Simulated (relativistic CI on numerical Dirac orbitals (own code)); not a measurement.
# Ds58+: computed level list

These numbers are calculated, not measured: Dirac-Coulomb-Breit CI, separate exchange-only KLI orbitals for each configuration, a model potential for QED, unscaled Slater integrals (own radial code, finite nucleus).

CI space (outside the closed core [Ar] 3d10): 4s2 4p6 4d10 4f6, 4s2 4p6 4d9 4f7, 4s2 4p6 4d10 4f5 5s, 4s2 4p5 4d10 4f7, 4s2 4p6 4d10 4f4 5s2, 4s2 4p6 4d10 4f5 5p, 4s2 4p6 4d10 4f4 5s 5p, 4p6 4d10 4f8, 4s2 4p5 4d10 4f5 5s2. Levels of other configurations are missing.

The lowest level is 4s2 4p6 4d10 4f6 3P_0, with 47 % of that term; Hund's rules for 4s2 4p6 4d10 4f6 give 7F with J = 0, of which the calculation keeps J, while another term leads.

| No. | Configuration | Term | J | E (eV) | % | Landé g | Lifetime (s) | jj configuration (%) |
| --- | --- | --- | --- | --- | --- | --- | --- | --- |
| 1 | 4s2 4p6 4d10 4f6 | 3P | 0 | 0.000 | 47 |  |  | 4f5/2^6 (99) |
| 2 | 4s2 4p6 4d10 4f6 | 5D | 1 | 32.890 | 55 | 1.491 | 1.50e-06 | 4f5/2^5 4f7/2 (98) |
| 3 | 4s2 4p6 4d10 4f6 | 3H | 6 | 42.706 | 21 | 1.030 |  | 4f5/2^5 4f7/2 (98) |
| 4 | 4s2 4p6 4d10 4f6 | 5D | 2 | 43.452 | 21 | 1.199 | 7.40e-05 | 4f5/2^5 4f7/2 (92) |
| 5 | 4s2 4p6 4d10 4f6 | 3F | 3 | 47.247 | 18 | 1.112 | 1.79e-03 | 4f5/2^5 4f7/2 (94) |
| 6 | 4s2 4p6 4d10 4f6 | 3G | 4 | 50.201 | 16 | 1.081 | 4.28e-03 | 4f5/2^5 4f7/2 (92) |
| 7 | 4s2 4p6 4d10 4f6 | 3H | 5 | 50.639 | 18 | 1.064 | 5.10e-04 | 4f5/2^5 4f7/2 (93) |
| 8 | 4s2 4p6 4d10 4f6 | 7F | 0 | 69.381 | 53 |  | 6.09e-07 | 4f5/2^4 4f7/2^2 (97) |
| 9 | 4s2 4p6 4d10 4f6 | 5D | 2 | 70.552 | 33 | 1.311 | 8.44e-07 | 4f5/2^4 4f7/2^2 (93) |
| 10 | 4s2 4p6 4d10 4f6 | 5G | 6 | 74.638 | 28 | 1.076 | 1.58e-06 | 4f5/2^4 4f7/2^2 (97) |
| 11 | 4s2 4p6 4d10 4f6 | 7F | 3 | 75.758 | 36 | 1.197 | 1.65e-06 | 4f5/2^4 4f7/2^2 (88) |
| 12 | 4s2 4p6 4d10 4f6 | 3K | 7 | 78.273 | 30 | 1.038 | 2.27e-06 | 4f5/2^4 4f7/2^2 (99) |
| 13 | 4s2 4p6 4d10 4f6 | 7F | 1 | 78.649 | 25 | 1.073 | 1.36e-06 | 4f5/2^4 4f7/2^2 (93) |
| 14 | 4s2 4p6 4d10 4f6 | 7F | 4 | 78.855 | 29 | 1.141 | 2.01e-06 | 4f5/2^4 4f7/2^2 (87) |
| 15 | 4s2 4p6 4d10 4f6 | 3I | 5 | 79.557 | 21 | 1.104 | 2.14e-06 | 4f5/2^4 4f7/2^2 (89) |
| 16 | 4s2 4p6 4d10 4f6 | 3M | 10 | 80.719 | 33 | 1.029 |  | 4f5/2^4 4f7/2^2 (99) |
| 17 | 4s2 4p6 4d10 4f6 | 3I | 5 | 81.407 | 21 | 1.015 | 1.80e-06 | 4f5/2^4 4f7/2^2 (98) |
| 18 | 4s2 4p6 4d10 4f6 | 1L | 8 | 82.363 | 26 | 1.023 | 2.47e-03 | 4f5/2^4 4f7/2^2 (98) |
| 19 | 4s2 4p6 4d10 4f6 | 3F | 2 | 82.422 | 24 | 1.062 | 2.80e-06 | 4f5/2^4 4f7/2^2 (96) |
| 20 | 4s2 4p6 4d10 4f6 | 3F | 3 | 84.164 | 22 | 1.022 | 4.99e-06 | 4f5/2^4 4f7/2^2 (95) |
| 21 | 4s2 4p6 4d10 4f6 | 5H | 4 | 84.472 | 17 | 0.999 | 6.88e-06 | 4f5/2^4 4f7/2^2 (95) |
| 22 | 4s2 4p6 4d10 4f6 | 5G | 2 | 85.190 | 26 | 1.069 | 1.27e-06 | 4f5/2^4 4f7/2^2 (96) |
| 23 | 4s2 4p6 4d10 4f6 | 3M | 9 | 85.380 | 29 | 1.033 | 1.79e-03 | 4f5/2^4 4f7/2^2 (97) |
| 24 | 4s2 4p6 4d10 4f6 | 3H | 6 | 86.052 | 22 | 1.040 | 2.43e-05 | 4f5/2^4 4f7/2^2 (95) |
| 25 | 4s2 4p6 4d10 4f6 | 3G | 4 | 86.493 | 26 | 1.045 | 6.60e-06 | 4f5/2^4 4f7/2^2 (98) |
| 26 | 4s2 4p6 4d10 4f6 | 3H | 5 | 87.361 | 27 | 1.067 | 3.38e-06 | 4f5/2^4 4f7/2^2 (97) |
| 27 | 4s2 4p6 4d10 4f6 | 5G | 3 | 87.669 | 20 | 0.987 | 1.43e-06 | 4f5/2^4 4f7/2^2 (95) |
| 28 | 4s2 4p6 4d10 4f6 | 3I | 6 | 87.951 | 31 | 1.050 | 5.24e-06 | 4f5/2^4 4f7/2^2 (97) |
| 29 | 4s2 4p6 4d10 4f6 | 3K | 7 | 88.694 | 28 | 1.016 | 6.53e-05 | 4f5/2^4 4f7/2^2 (96) |
| 30 | 4s2 4p6 4d10 4f6 | 3L | 8 | 89.052 | 30 | 1.023 | 3.92e-04 | 4f5/2^4 4f7/2^2 (96) |
| 31 | 4s2 4p6 4d10 4f6 | 5I | 6 | 89.062 | 19 | 1.057 | 4.75e-06 | 4f5/2^4 4f7/2^2 (97) |
| 32 | 4s2 4p6 4d10 4f6 | 3H | 4 | 91.092 | 27 | 0.948 | 1.93e-06 | 4f5/2^4 4f7/2^2 (96) |
| 33 | 4s2 4p6 4d10 4f6 | 3I | 7 | 93.531 | 24 | 1.077 | 1.35e-04 | 4f5/2^4 4f7/2^2 (93) |
| 34 | 4s2 4p6 4d10 4f6 | 3H | 5 | 93.980 | 28 | 1.025 | 9.91e-06 | 4f5/2^4 4f7/2^2 (92) |
| 35 | 4s2 4p6 4d10 4f6 | 5G | 2 | 94.818 | 24 | 0.941 | 1.05e-05 | 4f5/2^4 4f7/2^2 (92) |
| 36 | 4s2 4p6 4d10 4f6 | 3F | 3 | 95.349 | 26 | 1.071 | 2.08e-05 | 4f5/2^4 4f7/2^2 (92) |
| 37 | 4s2 4p6 4d10 4f6 | 5D | 0 | 95.515 | 48 |  | 7.10e-06 | 4f5/2^4 4f7/2^2 (86) |
| 38 | 4s2 4p6 4d10 4f6 | 3K | 8 | 97.154 | 39 | 1.080 | 1.30e-04 | 4f5/2^4 4f7/2^2 (93) |
| 39 | 4s2 4p6 4d10 4f6 | 3F | 4 | 97.299 | 29 | 1.180 | 1.61e-05 | 4f5/2^4 4f7/2^2 (96) |
| 40 | 4s2 4p6 4d10 4f6 | 3F | 4 | 98.254 | 31 | 1.104 | 3.04e-06 | 4f5/2^4 4f7/2^2 (93) |
| 41 | 4s2 4p6 4d10 4f6 | 3G | 5 | 99.019 | 26 | 1.091 | 1.03e-05 | 4f5/2^4 4f7/2^2 (95) |
| 42 | 4s2 4p6 4d10 4f6 | 3K | 6 | 100.815 | 27 | 0.997 | 1.70e-05 | 4f5/2^4 4f7/2^2 (90) |
| 43 | 4s2 4p6 4d10 4f6 | 3P | 1 | 102.552 | 37 | 1.097 | 1.75e-05 | 4f5/2^4 4f7/2^2 (89) |
| 44 | 4s2 4p6 4d10 4f6 | 3F | 2 | 103.945 | 30 | 0.987 | 1.95e-05 | 4f5/2^4 4f7/2^2 (90) |
| 45 | 4s2 4p6 4d10 4f6 | 3F | 3 | 107.865 | 25 | 1.066 | 1.50e-05 | 4f5/2^4 4f7/2^2 (89) |
| 46 | 4s2 4p6 4d10 4f6 | 3H | 4 | 110.246 | 37 | 0.939 | 1.13e-05 | 4f5/2^4 4f7/2^2 (80) |
| 47 | 4s2 4p6 4d10 4f6 | 7F | 3 | 110.392 | 25 | 1.211 | 6.16e-07 | 4f5/2^3 4f7/2^3 (92) |
| 48 | 4s2 4p6 4d10 4f6 | 7F | 1 | 110.684 | 37 | 1.083 | 4.63e-07 | 4f5/2^3 4f7/2^3 (92) |
| 49 | 4s2 4p6 4d10 4f6 | 7F | 6 | 110.868 | 29 | 1.112 | 7.83e-07 | 4f5/2^3 4f7/2^3 (90) |
| 50 | 4s2 4p6 4d10 4f6 | 7F | 4 | 112.917 | 34 | 1.160 | 8.79e-07 | 4f5/2^3 4f7/2^3 (84) |
| 51 | 4s2 4p6 4d10 4f6 | 7F | 5 | 113.699 | 36 | 1.141 | 9.32e-07 | 4f5/2^3 4f7/2^3 (87) |
| 52 | 4s2 4p6 4d10 4f6 | 3H | 6 | 114.246 | 36 | 1.152 | 1.13e-05 | 4f5/2^4 4f7/2^2 (89) |
| 53 | 4s2 4p6 4d10 4f6 | 3O | 10 | 114.970 | 40 | 1.044 | 1.92e-06 | 4f5/2^3 4f7/2^3 (98) |
| 54 | 4s2 4p6 4d10 4f6 | 5L | 7 | 114.989 | 35 | 1.077 | 1.19e-06 | 4f5/2^3 4f7/2^3 (96) |
| 55 | 4s2 4p6 4d10 4f6 | 7F | 2 | 115.426 | 23 | 1.054 | 7.80e-07 | 4f5/2^3 4f7/2^3 (86) |
| 56 | 4s2 4p6 4d10 4f6 | 3F | 2 | 115.779 | 27 | 0.980 | 4.51e-06 | 4f5/2^4 4f7/2^2 (74) |
| 57 | 4s2 4p6 4d10 4f6 | 5L | 8 | 116.074 | 47 | 1.039 | 1.41e-06 | 4f5/2^3 4f7/2^3 (96) |
| 58 | 4s2 4p6 4d10 4f6 | 5L | 9 | 116.565 | 46 | 1.050 | 2.49e-06 | 4f5/2^3 4f7/2^3 (96) |
| 59 | 4s2 4p6 4d10 4f6 | 3F | 4 | 117.213 | 36 | 1.138 | 1.11e-05 | 4f5/2^4 4f7/2^2 (87) |
| 60 | 4s2 4p6 4d10 4f6 | 5D | 3 | 117.796 | 31 | 1.017 | 1.03e-06 | 4f5/2^3 4f7/2^3 (95) |
| 61 | 4s2 4p6 4d10 4f6 | 3O | 11 | 117.981 | 62 | 1.029 | 4.46e-06 | 4f5/2^3 4f7/2^3 (100) |
| 62 | 4s2 4p6 4d10 4f6 | 1Q | 12 | 118.668 | 51 | 1.031 | 1.63e-01 | 4f5/2^3 4f7/2^3 (100) |
| 63 | 4s2 4p6 4d10 4f6 | 5H | 6 | 119.043 | 29 | 1.044 | 1.38e-06 | 4f5/2^3 4f7/2^3 (95) |
| 64 | 4s2 4p6 4d10 4f6 | 3I | 5 | 119.118 | 25 | 1.046 | 9.49e-07 | 4f5/2^3 4f7/2^3 (96) |
| 65 | 4s2 4p6 4d10 4f6 | 5I | 4 | 119.196 | 28 | 1.004 | 1.15e-06 | 4f5/2^3 4f7/2^3 (94) |
| 66 | 4s2 4p6 4d10 4f6 | 5H | 5 | 119.592 | 29 | 1.093 | 1.24e-06 | 4f5/2^3 4f7/2^3 (98) |
| 67 | 4s2 4p6 4d10 4f6 | 3P | 0 | 120.004 | 34 |  | 8.99e-07 | 4f5/2^3 4f7/2^3 (80) |
| 68 | 4s2 4p6 4d10 4f6 | 3M | 8 | 120.248 | 33 | 1.052 | 2.12e-06 | 4f5/2^3 4f7/2^3 (95) |
| 69 | 4s2 4p6 4d10 4f6 | 3K | 7 | 120.739 | 43 | 1.057 | 2.08e-06 | 4f5/2^3 4f7/2^3 (99) |
| 70 | 4s2 4p6 4d10 4f6 | 3N | 9 | 120.865 | 32 | 1.049 | 1.56e-06 | 4f5/2^3 4f7/2^3 (99) |

Energies count from the lowest computed level; lifetimes are radiative, by E1, M1, E2, M2 decay to levels of this space only; some are left blank where a channel outside the calculation adds to the decay or the decay crosses a small, uncertain gap. Filled j subshells are mostly left out of the jj labels.

The mean weight of the leading LS term, summed over parents, in these 70 levels is 31 %, and that of the leading jj configuration (from the same eigenvectors) 93 %, so jj coupling describes them better and the LS labels are nominal.

At this charge energies of transitions that change n are usually good to better than 1 %, and those within a shell (Δn = 0) to a few per cent.

LS names give the leading component of a level, which can be under half, so a name can repeat, a term be missing and a line seem to break the LS rules.

The run behind this needed 15 s on one thread (processor not recorded).
